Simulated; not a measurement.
Values are calculated unless marked as measured or tabulated.
The francium ion Fr4+, configuration [Hg] 6p3.

Code: a radial shooting solver on a logarithmic mesh with Libxc functionals. Model: Dirac Kohn-Sham, AM05, spin-unpolarised, spherical densities, finite nucleus; open shells fill j = l - 1/2 first; Fermi nuclear charge, rms radius 5.6951 fm.

Energy parts (hartree):
part                       energy
total                 -24302.8771
kinetic                28925.2714
electron-nucleus      -61904.9453
Hartree                 9096.2628
exchange-correlation    -419.4660

Orbitals (lengths in bohr, moments of r in powers of bohr; r(90%) holds 90 % of the orbital's charge):
| orbital | occ. | eigenvalue (hartree) | <r> | <r^2> | r(90%) | <1/r> |
|---|---|---|---|---|---|---|
| 1s1/2 | 2 | -3714.237 | 0.01481 | 0.0003061 | 0.0273 | 111.2 |
| 2s1/2 | 2 | -680.1298 | 0.06152 | 0.004550 | 0.0969 | 27.80 |
| 2p1/2 | 2 | -655.2255 | 0.05013 | 0.003167 | 0.0843 | 27.78 |
| 2p3/2 | 4 | -548.4574 | 0.05968 | 0.004339 | 0.0970 | 21.36 |
| 3s1/2 | 2 | -168.8361 | 0.1600 | 0.02943 | 0.236 | 10.17 |
| 3p1/2 | 2 | -157.4196 | 0.1507 | 0.02657 | 0.228 | 10.08 |
| 3p3/2 | 4 | -133.1971 | 0.1680 | 0.03279 | 0.251 | 8.394 |
| 3d3/2 | 4 | -114.5390 | 0.1453 | 0.02478 | 0.226 | 8.299 |
| 3d5/2 | 6 | -109.4863 | 0.1505 | 0.02645 | 0.233 | 7.939 |
| 4s1/2 | 2 | -41.91942 | 0.3503 | 0.1387 | 0.502 | 4.344 |
| 4p1/2 | 2 | -36.85181 | 0.3496 | 0.1393 | 0.507 | 4.238 |
| 4p3/2 | 4 | -30.71515 | 0.3852 | 0.1686 | 0.557 | 3.652 |
| 4d3/2 | 4 | -22.48200 | 0.3851 | 0.1711 | 0.572 | 3.467 |
| 4d5/2 | 6 | -21.33945 | 0.3961 | 0.1808 | 0.588 | 3.340 |
| 4f5/2 | 6 | -10.56480 | 0.3943 | 0.1838 | 0.618 | 3.044 |
| 4f7/2 | 8 | -10.28448 | 0.4001 | 0.1891 | 0.626 | 2.997 |
| 5s1/2 | 2 | -9.56443 | 0.7501 | 0.6296 | 1.06 | 1.877 |
| 5p1/2 | 2 | -7.69544 | 0.7882 | 0.6984 | 1.13 | 1.763 |
| 5p3/2 | 4 | -6.37045 | 0.8707 | 0.8521 | 1.25 | 1.549 |
| 5d3/2 | 4 | -3.66137 | 1.010 | 1.163 | 1.48 | 1.308 |
| 5d5/2 | 6 | -3.47588 | 1.042 | 1.237 | 1.53 | 1.262 |
| 5f5/2 | 0 | -0.98148 | 1.879 | 4.219 | 2.99 | 0.6906 |
| 5f7/2 | 0 | -0.96882 | 1.911 | 4.356 | 3.03 | 0.6779 |
| 6s1/2 | 2 | -2.39952 | 1.684 | 3.158 | 2.38 | 0.7799 |
| 6p1/2 | 2 | -1.88504 | 1.876 | 3.928 | 2.67 | 0.6929 |
| 6p3/2 | 1 | -1.66439 | 2.065 | 4.753 | 2.93 | 0.6206 |
| 6d3/2 | 0 | -1.02852 | 2.694 | 8.127 | 3.87 | 0.4719 |
| 6d5/2 | 0 | -1.00353 | 2.758 | 8.518 | 3.96 | 0.4606 |
| 7s1/2 | 0 | -0.95716 | 3.449 | 13.19 | 4.81 | 0.3760 |
| 7p1/2 | 0 | -0.79562 | 3.880 | 16.72 | 5.43 | 0.3343 |

The highest occupied level is 6p3/2 at -45.290 eV. Summed over all electrons, <r^2> = 43.21 bohr^2, which gives a Langevin (diamagnetic) susceptibility term of -34.2 x 10^-6 cm^3/mol. The electron density at the nucleus is 4.075e+06 e/bohr^3. For comparison, the ionisation energy in NIST's Atomic Spectra Database is 50 eV (theoretical). In exact Kohn-Sham theory the highest level is minus the ionisation energy, but local and semilocal functionals leave it too shallow, through self-interaction and a potential that decays too fast; potentials with the right tail come closer.

Beside tabulated values, note that spin-unpolarised runs miss the spin-polarisation part of the exchange energy of open shells.

Timing: the calculation behind this needed 0.18 s of wall time on one thread (processor not recorded).
